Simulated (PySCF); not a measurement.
**Atomic charges against the basis set**

Species: CF3C(O)NHCH3, C₃H₄F₃NO.
Geometry (PBE0-D3(BJ)/def2-SVP, Å), atoms numbered from 1 in this order:
```
atom  x, y, z in Å
C1    -1.920   -0.084    0.003
N2    -0.549    0.339    0.115
C3     0.479   -0.485   -0.166
O4     0.402   -1.638   -0.521
C5     1.870    0.154    0.018
F6     2.505   -0.424    1.028
F7     1.793    1.470    0.282
F8     2.591    0.001   -1.081
H9    -2.461    0.507   -0.753
H10   -1.919   -1.138   -0.304
H11   -2.446    0.006    0.966
H12   -0.338    1.292    0.383
```

PBE0 throughout (PySCF), one geometry, spherical d and f functions. Geometry: PBE0-D3(BJ)/def2-SVP, one conformer, isolated molecule. Atoms taken as equivalent share a column and are averaged. The first 7 of 8 kinds of atom are listed.

Mulliken charges (e):

| basis | functions | C1 | N2 | C3 | O4 | C5 | F6/F7/F8 | H9/H10/H11 |
| --- | --- | --- | --- | --- | --- | --- | --- | --- |
| STO-3G | 44 | -0.149 | -0.319 | +0.195 | -0.236 | +0.321 | -0.111 | +0.099 |
| pcSseg-0 | 80 | -0.405 | -0.781 | +0.549 | -0.502 | +0.965 | -0.320 | +0.257 |
| 6-31G | 80 | -0.328 | -0.682 | +0.465 | -0.418 | +0.758 | -0.265 | +0.209 |
| 6-31G* | 120 | -0.390 | -0.631 | +0.451 | -0.463 | +0.909 | -0.293 | +0.209 |
| cc-pVDZ | 132 | -0.001 | -0.209 | +0.094 | -0.259 | +0.533 | -0.161 | +0.070 |
| def2-SVP | 132 | +0.033 | -0.255 | +0.075 | -0.256 | +0.563 | -0.175 | +0.070 |
| pcSseg-1 | 156 | -0.100 | -0.522 | +0.353 | -0.408 | +0.832 | -0.260 | +0.137 |
| aug-cc-pVDZ | 220 | +0.736 | -0.291 | +0.409 | -0.602 | +1.707 | -0.481 | -0.139 |
| 6-311+G(2d,p) | 240 | -0.327 | -0.256 | +0.338 | -0.488 | +0.848 | -0.292 | +0.168 |
| def2-TZVP | 272 | -0.292 | -0.262 | +0.194 | -0.345 | +0.458 | -0.153 | +0.152 |
| cc-pVTZ | 296 | -0.200 | -0.138 | +0.088 | -0.316 | +0.513 | -0.151 | +0.112 |
| IGLO-III | 320 | -0.357 | -0.151 | +0.390 | -0.458 | +0.482 | -0.187 | +0.146 |

IAO charges (e):

| basis | functions | C1 | N2 | C3 | O4 | C5 | F6/F7/F8 | H9/H10/H11 |
| --- | --- | --- | --- | --- | --- | --- | --- | --- |
| STO-3G | 44 | -0.312 | -0.263 | +0.162 | -0.248 | +0.411 | -0.139 | +0.145 |
| pcSseg-0 | 80 | -0.323 | -0.304 | +0.327 | -0.430 | +0.702 | -0.249 | +0.164 |
| 6-31G | 80 | -0.341 | -0.311 | +0.336 | -0.436 | +0.700 | -0.250 | +0.170 |
| 6-31G* | 120 | -0.315 | -0.325 | +0.377 | -0.465 | +0.771 | -0.269 | +0.160 |
| cc-pVDZ | 132 | -0.313 | -0.321 | +0.371 | -0.459 | +0.765 | -0.268 | +0.159 |
| def2-SVP | 132 | -0.304 | -0.314 | +0.368 | -0.459 | +0.765 | -0.268 | +0.156 |
| pcSseg-1 | 156 | -0.312 | -0.324 | +0.378 | -0.469 | +0.769 | -0.270 | +0.161 |
| aug-cc-pVDZ | 220 | -0.325 | -0.329 | +0.384 | -0.478 | +0.777 | -0.273 | +0.165 |
| 6-311+G(2d,p) | 240 | -0.327 | -0.331 | +0.386 | -0.478 | +0.776 | -0.273 | +0.166 |
| def2-TZVP | 272 | -0.325 | -0.331 | +0.387 | -0.478 | +0.786 | -0.275 | +0.165 |
| cc-pVTZ | 296 | -0.327 | -0.331 | +0.385 | -0.476 | +0.784 | -0.275 | +0.165 |
| IGLO-III | 320 | -0.327 | -0.332 | +0.386 | -0.479 | +0.781 | -0.274 | +0.166 |

Hirshfeld charges (e):

| basis | functions | C1 | N2 | C3 | O4 | C5 | F6/F7/F8 | H9/H10/H11 |
| --- | --- | --- | --- | --- | --- | --- | --- | --- |
| STO-3G | 44 | +0.031 | -0.138 | +0.109 | -0.206 | +0.242 | -0.079 | +0.027 |
| pcSseg-0 | 80 | -0.047 | -0.087 | +0.136 | -0.266 | +0.246 | -0.085 | +0.049 |
| 6-31G | 80 | -0.040 | -0.097 | +0.138 | -0.274 | +0.252 | -0.088 | +0.052 |
| 6-31G* | 120 | -0.041 | -0.096 | +0.138 | -0.280 | +0.245 | -0.081 | +0.050 |
| cc-pVDZ | 132 | -0.052 | -0.090 | +0.130 | -0.265 | +0.236 | -0.078 | +0.050 |
| def2-SVP | 132 | -0.055 | -0.090 | +0.137 | -0.272 | +0.245 | -0.082 | +0.051 |
| pcSseg-1 | 156 | -0.054 | -0.099 | +0.140 | -0.274 | +0.251 | -0.084 | +0.053 |
| aug-cc-pVDZ | 220 | -0.060 | -0.106 | +0.136 | -0.269 | +0.246 | -0.083 | +0.057 |
| 6-311+G(2d,p) | 240 | -0.051 | -0.105 | +0.133 | -0.271 | +0.247 | -0.085 | +0.056 |
| def2-TZVP | 272 | -0.056 | -0.102 | +0.136 | -0.272 | +0.244 | -0.083 | +0.055 |
| cc-pVTZ | 296 | -0.058 | -0.101 | +0.137 | -0.271 | +0.243 | -0.082 | +0.054 |
| IGLO-III | 320 | -0.059 | -0.105 | +0.136 | -0.270 | +0.246 | -0.084 | +0.057 |

ESP-fitted charges (e):

```csv
basis,functions,C1,N2,C3,O4,C5,F6/F7/F8,H9/H10/H11
STO-3G,44,-0.183,-0.239,+0.230,-0.303,+0.370,-0.123,+0.092
pcSseg-0,80,-0.135,-0.363,+0.362,-0.477,+0.734,-0.243,+0.107
6-31G,80,-0.071,-0.382,+0.393,-0.470,+0.574,-0.205,+0.090
6-31G*,120,-0.158,-0.321,+0.388,-0.424,+0.225,-0.103,+0.103
cc-pVDZ,132,-0.139,-0.268,+0.330,-0.412,+0.355,-0.139,+0.094
def2-SVP,132,-0.114,-0.278,+0.354,-0.433,+0.379,-0.147,+0.089
pcSseg-1,156,-0.104,-0.315,+0.381,-0.452,+0.380,-0.149,+0.093
aug-cc-pVDZ,220,-0.147,-0.267,+0.378,-0.441,+0.286,-0.126,+0.099
"6-311+G(2d,p)",240,-0.183,-0.264,+0.365,-0.436,+0.292,-0.128,+0.110
def2-TZVP,272,-0.182,-0.251,+0.360,-0.434,+0.277,-0.122,+0.108
cc-pVTZ,296,-0.186,-0.255,+0.369,-0.431,+0.261,-0.117,+0.108
IGLO-III,320,-0.156,-0.258,+0.371,-0.435,+0.256,-0.117,+0.102
```

Some averages cover members that differ in this geometry, most widely: F6/F7/F8, Mulliken in 6-311+G(2d,p) -0.344 to -0.263; F6/F7/F8, Mulliken in aug-cc-pVDZ -0.525 to -0.458; H9/H10/H11, Mulliken in aug-cc-pVDZ -0.179 to -0.118; F6/F7/F8, ESP-fitted in 6-311+G(2d,p) -0.160 to -0.108 e.

**Question.** Which scheme is steadiest as the basis changes?

**Answer.** Largest range over the bases for any column: Hirshfeld 0.09 e, IAO 0.37 e, ESP-fitted 0.51 e, Mulliken 1.39 e. Hirshfeld charges move least and Mulliken charges most, counted in e. Without the minimal STO-3G basis the ranges are Hirshfeld 0.02, IAO 0.09, ESP-fitted 0.51, Mulliken 1.25 e.

**Question.** How much do the charges still move between the two largest bases, cc-pVTZ and IGLO-III?

**Answer.** At most, over all atoms: Mulliken 0.302 e, IAO 0.003 e, Hirshfeld 0.004 e, ESP-fitted 0.030 e.

**Question.** What do the same runs give for the total energy, the frontier levels and the dipole moment?

**Answer.** 
```
        basis  energy (Eh)  HOMO (eV)  LUMO (eV)  μ (D)
       STO-3G    -538.1899      -3.86       3.61   2.78
     pcSseg-0    -544.4117      -8.14      -0.36   4.31
        6-31G    -545.5259      -7.98      -0.29   4.40
       6-31G*    -545.6805      -7.77       0.17   3.95
      cc-pVDZ    -545.7242      -7.81       0.11   3.96
     def2-SVP    -545.2849      -7.96      -0.03   4.07
     pcSseg-1    -545.6488      -8.12      -0.21   4.21
  aug-cc-pVDZ    -545.7684      -8.14      -0.38   4.18
6-311+G(2d,p)    -545.8685      -8.18      -0.40   4.25
    def2-TZVP    -545.9237      -8.12      -0.28   4.16
      cc-pVTZ    -545.8969      -8.05      -0.18   4.08
     IGLO-III    -545.9309      -8.15      -0.36   4.18
```

The dipole is fixed by the density alone, so its range of 1.62 D shows that the density itself changes with the basis, not only its division among atoms.

Cost: 12 timed runs behind this (inputs of 12 atoms) took 6.4 to 59 s of wall time each (median 20 s), on one thread (processor not recorded). Among them: PBE0/pcSseg-0 NMR shielding, 6.4 s; PBE0/def2-SVP NMR shielding, 13 s; PBE0/6-31G NMR shielding, 16 s; PBE0/aug-cc-pVDZ NMR shielding, 31 s; PBE0/cc-pVTZ NMR shielding, 46 s; PBE0/6-311+G(2d,p) NMR shielding, 59 s. This isn't a like-for-like benchmark.
